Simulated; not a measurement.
One change: `[CH3][Zn][CH2][AlH2]` becomes `[CH3][Zn][CH2][CH2][GeH3]`.

PBE0-D4/def2-TZVP geometries, multiplicity 1. Each molecule was computed in one conformer, which needn't be the lowest.

Scalar relativity is left out up to krypton.

```json
{"property": "HOMO energy (B3LYP/def2-TZVPP) / eV", "`[CH3][Zn][CH2][AlH2]`": "-6.93"}
{"property": "HOMO energy (ωB97M-V/def2-TZVPP) / eV", "`[CH3][Zn][CH2][AlH2]`": "-9.30"}
{"property": "HOMO–LUMO gap (ωB97M-V/def2-TZVPP) / eV", "`[CH3][Zn][CH2][AlH2]`": "9.62"}
{"property": "HOMO energy (PBE0/def2-TZVPP) / eV", "`[CH3][Zn][CH2][AlH2]`": "-7.16"}
{"property": "HOMO–LUMO gap (PBE/def2-TZVPP) / eV", "`[CH3][Zn][CH2][AlH2]`": "4.13"}
{"property": "LUMO energy (PBE/def2-TZVPP) / eV", "`[CH3][Zn][CH2][AlH2]`": "-1.96"}
```

(1) Give the same properties after the change, and the shifts. (Estimate.)

Answers

(1) The calculation gave: 
```tsv
property	`[CH3][Zn][CH2][CH2][GeH3]`	shift
HOMO energy (B3LYP/def2-TZVPP) / eV	-6.64	0.29
HOMO energy (ωB97M-V/def2-TZVPP) / eV	-9.01	0.29
HOMO–LUMO gap (ωB97M-V/def2-TZVPP) / eV	10.20	0.58
HOMO energy (PBE0/def2-TZVPP) / eV	-6.84	0.32
HOMO–LUMO gap (PBE/def2-TZVPP) / eV	4.90	0.77
LUMO energy (PBE/def2-TZVPP) / eV	-0.84	1.12
```

With PBE0 the HOMO rises by 0.32 eV and the LUMO rises by 1.11 eV, so the gap widens by about 0.79 eV. PBE moves the HOMO by 0.35 eV and ωB97M-V by 0.29 eV.

B3LYP here is the variant with VWN-RPA as its local correlation; programs differ in this.

Positive LUMOs are unbound, so they and the gaps depend on the basis.

Wall-clock times of runs on species here (11 to 15 atoms): PBE0-D4/def2-TZVPP single point (2 runs), 5.5 to 6 s each on 2 threads, plus one NVIDIA H100 GPU for one of the runs; PBE0-D4/def2-TZVP vibrational analysis (2 runs), 40 s to 3.3 min each on one NVIDIA H100 GPU, with 2 threads. The processor was AMD EPYC 7R13. The hosts and some GPUs were shared, and the program was a development build.
